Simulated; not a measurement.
Program: an electronic-structure code.

Input file:

```yaml
crystal:
  periodic: [false, false, false]
  atoms:
    - { symbol: C, position_ang: [-1.397114, -0.695497, 1.769289] }
    - { symbol: Sb, position_ang: [0.662788, -1.502789, 1.64763] }
    - { symbol: Al, position_ang: [1.150984, -0.178037, -0.620047] }
    - { symbol: O, position_ang: [2.307956, -0.716699, -1.76055] }
    - { symbol: Si, position_ang: [0.046137, 1.925593, -1.249699] }
    - { symbol: H, position_ang: [-1.923411, -0.758492, 0.808319] }
    - { symbol: H, position_ang: [-1.335316, 0.356211, 2.082462] }
    - { symbol: H, position_ang: [-1.947285, -1.26723, 2.529062] }
    - { symbol: H, position_ang: [0.208137, -2.876808, 0.70125] }
    - { symbol: H, position_ang: [2.848927, -1.511309, -1.730038] }
    - { symbol: H, position_ang: [-0.634451, 1.81682, -2.578787] }
    - { symbol: H, position_ang: [1.026121, 3.054568, -1.337858] }
    - { symbol: H, position_ang: [-0.993072, 2.318769, -0.246133] }
basis:
  gaussian: { orbitals: def2-SVP }
hamiltonian:
  xc: b3lyp
  dispersion: d4
neb:
  order_check: false
  images: 7
  f_tol: 0.03
  max_iterations: 8
  initial_path: idpp
  final_atoms:
    - { symbol: C, position: [-1.43532053, -0.66798581, 1.64960979] }
    - { symbol: Sb, position: [0.55034566, -1.64803805, 1.56327782] }
    - { symbol: Al, position: [1.24703615, -0.17898065, -0.55544277] }
    - { symbol: O, position: [2.55977409, -0.58536848, -1.57552843] }
    - { symbol: Si, position: [0.02255241, 1.85861285, -1.17390365] }
    - { symbol: H, position: [-1.89107024, -0.5690163, 0.65580453] }
    - { symbol: H, position: [-1.30670324, 0.32996675, 2.09307518] }
    - { symbol: H, position: [-2.09090886, -1.26720268, 2.29673162] }
    - { symbol: H, position: [0.03647032, -2.87852631, 0.46037939] }
    - { symbol: H, position: [3.14663853, -1.34417041, -1.51234738] }
    - { symbol: H, position: [-1.30677351, 1.507685, -1.77434289] }
    - { symbol: H, position: [0.75301712, 2.72042292, -2.15578679] }
    - { symbol: H, position: [-0.26465689, 2.68770117, 0.04337359] }
```

Launched with:

```bash
$ dft run input.yaml --threads 2 --pin off --max-ram 3072MiB --backend cpu --events-out ev --progress --plain --runs-dir out
```

**Question.** Does this input run?

**Answer.** The input was rejected before any iteration.

```
Error: 13 input errors — fix all and re-run
  1. invalid value for `neb.final_atoms`: atom 0 takes position alone, and under basis.gaussian position_ang alone
  2. invalid value for `neb.final_atoms`: atom 1 takes position alone, and under basis.gaussian position_ang alone
  3. invalid value for `neb.final_atoms`: atom 2 takes position alone, and under basis.gaussian position_ang alone
  4. invalid value for `neb.final_atoms`: atom 3 takes position alone, and under basis.gaussian position_ang alone
  5. invalid value for `neb.final_atoms`: atom 4 takes position alone, and under basis.gaussian position_ang alone
  6. invalid value for `neb.final_atoms`: atom 5 takes position alone, and under basis.gaussian position_ang alone
  7. invalid value for `neb.final_atoms`: atom 6 takes position alone, and under basis.gaussian position_ang alone
  8. invalid value for `neb.final_atoms`: atom 7 takes position alone, and under basis.gaussian position_ang alone
  9. invalid value for `neb.final_atoms`: atom 8 takes position alone, and under basis.gaussian position_ang alone
 10. invalid value for `neb.final_atoms`: atom 9 takes position alone, and under basis.gaussian position_ang alone
 11. invalid value for `neb.final_atoms`: atom 10 takes position alone, and under basis.gaussian position_ang alone
 12. invalid value for `neb.final_atoms`: atom 11 takes position alone, and under basis.gaussian position_ang alone
 13. invalid value for `neb.final_atoms`: atom 12 takes position alone, and under basis.gaussian position_ang alone
```

Timing: the B3LYP-D4/def2-SVP path search behind this (13 atoms in its input) lasted 0.02 s of wall time on 2 threads of Arm Neoverse V2. The host was shared with other jobs. The program was a development build.
